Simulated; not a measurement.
Results of a calculation; reference values are marked as such.
Species: the plutonium ion Pu55+. Configuration: [Kr] 4d3. Code: a radial shooting solver on a logarithmic mesh with Libxc functionals. Model: scalar-relativistic Kohn-Sham, PBE, spin-unpolarised, spherical densities, point nucleus.

Radial electron density D(r) = 4 pi r^2 rho(r):

| r (bohr) | D(r) (e/bohr) |
|---|---|
| 0.001475 | 40.22 |
| 0.001676 | 46.59 |
| 0.00189 | 53.22 |
| 0.002148 | 60.98 |
| 0.002442 | 69.40 |
| 0.002775 | 78.38 |
| 0.003154 | 87.75 |
| 0.003585 | 97.28 |
| 0.004042 | 106.1 |
| 0.004593 | 115.0 |
| 0.005221 | 122.9 |
| 0.005934 | 129.5 |
| 0.006744 | 134.1 |
| 0.007665 | 136.6 |
| 0.008711 | 136.7 |
| 0.009822 | 134.7 |
| 0.01116 | 130.9 |
| 0.01269 | 126.2 |
| 0.01442 | 122.1 |
| 0.01639 | 120.1 |
| 0.01863 | 121.7 |
| 0.021 | 127.4 |
| 0.02387 | 138.1 |
| 0.02713 | 152.4 |
| 0.03083 | 167.3 |
| 0.03505 | 179.3 |
| 0.03983 | 184.5 |
| 0.04491 | 181.5 |
| 0.05104 | 170.4 |
| 0.05801 | 155.3 |
| 0.06593 | 142.9 |
| 0.07494 | 139.1 |
| 0.08517 | 145.9 |
| 0.09603 | 157.9 |
| 0.1091 | 167.6 |
| 0.124 | 164.3 |
| 0.141 | 144.1 |
| 0.1602 | 112.8 |
| 0.1821 | 82.97 |
| 0.207 | 64.93 |
| 0.2334 | 59.93 |
| 0.2652 | 59.83 |
| 0.3015 | 55.57 |
| 0.3426 | 43.46 |
| 0.3894 | 27.39 |
| 0.4426 | 13.57 |
| 0.499 | 5.553 |
| 0.5672 | 1.626 |
| 0.6446 | 0.3478 |
| 0.7326 | 0.05249 |
| 0.8327 | 0.005370 |
| 0.9464 | 0.0003559 |

D(r) has 4 maxima, at r = 0.00817, 0.0405, 0.114, 0.257 bohr, and minima at 0.0167, 0.0737, 0.241 bohr, inside which lie 1.83, 10.84, 29.85 electrons.

The calculation behind this took 0.15 s of wall time on one thread (processor not recorded).
